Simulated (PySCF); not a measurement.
Input of a response calculation (the driver script's job line, then coordinates in Å):

```
{"job": {"kind": "uv", "xc": "B3LYP", "basis": "def2-SVPD", "ip": true}, "charge": 0, "multiplicity": 1}
C      3.210774    -0.671179    -0.697586
C      2.206671     0.011057    -0.564517
Al     0.652837     1.098358    -0.366866
O     -0.788537     0.366538     0.138382
Si    -2.180474    -0.369723     0.622018
H      4.095144    -1.273975    -0.812859
H      0.669492     2.644745    -0.657331
H     -2.474876    -1.545209    -0.252631
H     -2.050422    -0.839504     2.034761
H     -3.327885     0.584870     0.540355
```

Its output, with some lines taken out ([cut]) and without the SCF cycles:

```
converged SCF energy = -686.1671452386

[cut]

Singlet excitations
state   eV       nm        f      main configurations
  1   5.0893    243.6   0.00037   H->L 0.96
  2   5.5825    222.1   0.03599   H-1->L 0.76, H->L+1 0.14
  3   5.7407    216.0   0.00315   H-2->L 0.97
[cut]
[cut]
  6   6.6966    185.1   0.01333   H-4->L 0.93
  7   6.7155    184.6   0.01030   H-2->L+1 0.80, H->L+1 0.12
[cut]
  9   6.9588    178.2   0.00198   H-3->L+1 0.52, H-1->L+2 0.29, H-1->L+1 0.16
 10   7.1637    173.1   0.03112   H-3->L+1 0.43, H-1->L+2 0.40, H-1->L+1 0.12

[cut]
Vertical ionisation energy (delta-SCF) = 10.5681 eV
Vertical electron affinity (delta-SCF) = -0.1554 eV
```

Theory: PySCF, TDDFT B3LYP/def2-SVPD, vertical, gas phase, core orbitals frozen in the response. Geometry: PBE0-D3(BJ)/def2-SVP; no solvent, vibrations or thermal averaging.

What stood in the cut lines?

```
Static polarisability (au): isotropic 77.602, principal 61.990 73.209 97.607
  4   6.1907    200.3   0.00045   H-1->L+1 0.68, H-1->L+2 0.26
  5   6.3212    196.1   0.06786   H-3->L 0.96
  8   6.8816    180.2   0.09291   H->L+1 0.61, H-2->L+1 0.16, H->L+2 0.14
Triplet excitations (Tamm-Dancoff, eV): 4.5073 4.7659 5.1873 5.5064
```

What transition dipole goes with state 8?

|μ|² = 3f / (2ΔE) = 3 × 0.0929 / (2 × 0.2529) = 0.551 au, so |μ| = 1.89 D.

Give the mean polarisability in Å³.

77.60 au × 0.148185 = 11.50 Å³.

How many basis functions and electrons does this run hold?

151 basis functions for 52 electrons in 26 doubly occupied orbitals.

Write the structure that the coordinates describe.

`C#[C][AlH][O][SiH3]` (C2H5AlOSi).

H and L stand for HOMO and LUMO.

Timing: the TDDFT B3LYP/def2-SVPD run behind this (10 atoms in its input) needed 66 s of wall time on one thread (processor not recorded).
